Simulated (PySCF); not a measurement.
The same groups moved round the core (propene amino). Isolated molecules, 0 K electronic values unless said otherwise. One relaxed conformer stands for each flexible species; it need not be the lowest. Strings in code marks are SMILES.

The four lowest singlet excitations (Tamm–Dancoff). The numbers are results of PBE-D3(BJ)/def2-TZVP // r2SCAN-D4/def2-TZVP (PySCF 2.14.0), not measurements. Excitations are Tamm–Dancoff values on a coarser integration grid. The basis has no diffuse functions, so Rydberg states are missing or too high.

| state | energy (eV) | wavelength (nm) | oscillator strength |
|---|---|---|---|
| S1 | 5.03 | 246 | 0.010 |
| S2 | 6.17 | 201 | 0.020 |
| S3 | 6.44 | 192 | 0.226 |
| S4 | 6.64 | 187 | 0.108 |

**Question.** Which member gives these states?
A) `C=C(C)N`
B) `C/C=C\N`
C) `C=CCN`
D) `C/C=C/N`

**Answer.** A, `C=C(C)N`
